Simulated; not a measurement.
All-electron atom: Fm+ in [Rn] 5f11 6d0.5 7s1.5 (fractional occupations, a model configuration).

All-electron calculation, scalar-relativistic Kohn-Sham, LDA (Slater exchange, Perdew-Wang correlation), spin-unpolarised, spherical densities, finite nucleus; Fermi nuclear charge, rms radius 5.89 fm (estimated from 0.836 A^(1/3) + 0.57 fm). Program: a radial shooting solver on a logarithmic mesh with Libxc functionals.

Energy parts (eV):
total: -943572.84
kinetic: 1152420.83
electron-nucleus: -2427518.45
Hartree: 346040.16
exchange-correlation: -14515.39

Orbitals (lengths in bohr, moments of r in powers of bohr):
| orbital | occ. | eigenvalue (eV) | <r^2> |
|---|---|---|---|
| 1s | 2 | -142469.8 | 0.0002052 |
| 2s | 2 | -27542.61 | 0.003030 |
| 2p | 6 | -22154.63 | 0.002845 |
| 3s | 2 | -7143.546 | 0.01945 |
| 3p | 6 | -5675.977 | 0.02162 |
| 3d | 10 | -4560.246 | 0.01815 |
| 4s | 2 | -1912.821 | 0.08820 |
| 4p | 6 | -1434.989 | 0.1055 |
| 4d | 10 | -1010.259 | 0.1140 |
| 4f | 14 | -580.3954 | 0.1078 |
| 5s | 2 | -449.3858 | 0.3585 |
| 5p | 6 | -295.4141 | 0.4635 |
| 5d | 10 | -149.6319 | 0.6246 |
| 6s | 2 | -71.7303 | 1.719 |
| 6p | 6 | -35.7864 | 2.783 |
| 5f | 11 | -17.2826 | 1.409 |
| 7s | 1.5 | -11.0363 | 12.22 |
| 6d | 0.5 | -8.2699 | 8.582 |

The highest occupied level is 6d at -8.270 eV. The electron density at the nucleus is 1.362e+07 e/bohr^3 (large components only).

Time and hardware: the calculation behind this took 0.18 s of wall time on one thread (processor not recorded).
